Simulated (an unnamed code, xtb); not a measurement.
## C2HBF3−: 4 structures ranked

4 gas-phase structures of C2HBF3−, found in a search over its isomers (lower ones may exist). Each was relaxed with GFN2-xTB:

A. `C#C[B-](F)(F)F`, a singlet
B. `FC#C[BH-](F)F`, a singlet
C. `[C]=C[B-](F)(F)F`, a singlet
D. `FC=C=[B-](F)F`, a singlet

Task: Estimate their order in r2SCAN-D4/def2-SVPD energy at these geometries, lowest first.

Result: Calculated order at r2SCAN-D4/def2-SVPD: A (0.000), C (1.628), D (1.927), B (3.011) eV.

Energies above the lowest of each column, in eV; the last columns are at PBE0-D3(BJ)/def2-SVPD geometries and were run for some of them only (a dash: not run or not comparable):

| structure | GFN2-xTB | HF/STO-3G | r2SCAN-D4/def2-SVPD | PBE0-D3(BJ)/def2-SVPD | CCSD(T)/def2-SVPD + ΔMP2/def2-TZVPPD |
| --- | --- | --- | --- | --- | --- |
| A | 0.000 | 0.000 | 0.000 | 0.000 | 0.000 |
| C | 1.709 | 1.717 | 1.628 | 1.606 | 1.609 |
| D | 1.605 | 2.255 | 1.927 | 1.933 | 2.326 |
| B | 1.429 | 1.777 | 3.011 | – | – |

Every level run on A puts it lowest or level with the lowest. Some further structures that were screened fall inside this span and aren't listed. Frequencies (PBE0-D3(BJ)/def2-SVPD) were run for A, C, D alone. ΔMP2 is the change of the MP2 energy from the smaller to the larger basis.

Over these structures GFN2-xTB departs from r2SCAN-D4/def2-SVPD by 0.563 eV on average once a common shift is removed. The r2SCAN-D4/def2-SVPD energy: about 2.5 s on a shared host (unnamed code).

Hardware for the timed runs behind this: 2 threads of Arm Neoverse V1. The machines were shared with other jobs. The unnamed code was a development build.
